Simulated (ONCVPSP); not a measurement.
## Building the ONCV potential for berkelium (Bk) (PBE, scalar-relativistic).

ONCVPSP 4.0.1 input, shortened (lines: element, Z, core and valence counts, functional; n l f; lmax; l rc ep ncon nbas qcut; lloc lpopt rc5 dvloc0; l nproj debl; icmod fcfact rcfact), PBE, scalar-relativistic:

```
  Bk 97.00   14    5        4      upf
    1    0    2.00
    2    0    2.00
    2    1    6.00
    3    0    2.00
    3    1    6.00
    3    2   10.00
    4    0    2.00
    4    1    6.00
    4    2   10.00
    4    3   14.00
    5    0    2.00
    5    1    6.00
    5    2   10.00
    5    3    8.00
    6    0    2.00
    6    1    6.00
    6    2    1.00
    7    0    1.75
    7    1    0.25
    2
    0    2.25    0.00    4    8    5.90
    1    2.35    0.00    4    8    6.70
    2    3.55    0.00    4    8    5.30
    4    5    1.50    0.00
    0    2    2.30
    1    2    2.30
    2    2    1.60
    0    0.00    0.00
```

Calculated quality:

- Cutoffs needed: 13 Ha and 16 Ha (the cutoffs (Ha) at which the residual kinetic energy of the hardest occupied pseudo-wave falls to 1 and 0.1 mHa per electron)
- Ghost test: no bound ghost flagged; GHOST(+) flagged for s at 33.1 eV, p at 125.3 eV
- Largest excitation error: +28 meV (all-electron minus pseudo) for 6s2 6p6 6d1 7s0 7p0, out of 4 test configurations

Generation and tests took about 7.3 s on one core of a shared server CPU.
